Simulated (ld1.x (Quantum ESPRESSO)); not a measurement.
# polonium: excitation energies, all-electron against TM

| Property | Result |
| --- | --- |
| Element | Po |
| Generator | ld1.x (Quantum ESPRESSO) 7.5 |
| Type | norm-conserving Troullier–Martins (Kleinman–Bylander form) |
| Functional | LDA (PZ) |
| Relativity | scalar-relativistic |
| Frozen core | [Xe] 4f14 5d10 |
| Valence charge | 6 |
| Reference configuration | 6s2 6p3 (charge +1) |
| Partial waves | 6s (bound): rc 1.55 bohr; 6p (bound): rc 2.10 bohr; 6d channel at -0.1 Ry: rc 1.65 bohr |
| Local potential | all-electron potential smoothed inside 1.20 bohr (lloc = -1) |
| Core correction | Bessel-smoothed model core, default radius (core density twice the valence density) |

Energies are relative to the spin-unpolarised reference configuration 6s2 6p3; without spin polarisation the order of configurations can differ from experiment. Spin-polarised rows fill each open shell by Hund’s rule, majority spin first.

```csv
valence configuration,charge,ΔE all-electron (eV),error AE − PS (meV)
6s2 6p4,0,-9.433,+0.7
6s2 6p2,+2,17.285,-21
6s2 6p1,+3,43.159,-98
6s0 6p6,0,14.041,-93
6s1 6p5,0,2.129,-16
6s2 6p0,+4,78.175,-293
6s2 6p3 (spin-polarised),+1,-1.210,-0.7
6s2 6p4 (spin-polarised),0,-9.875,+1.6
```

Task: What are ΔE and the potential's error for 6s2 6p4.3?

Result: ΔE = -10.873 eV all-electron; the error (AE − PS) is 0.0 meV.

Note: ghost states, extra bound levels that the all-electron valence spectrum of the same l lacks: s at -253.1 eV, p at -131.5 eV, d at -82.6 eV, d at -9.3 eV. A true bound ghost makes a file unfit for plane-wave use.

Run time: the calculation behind this took 2.4 s on one thread (processor not recorded).
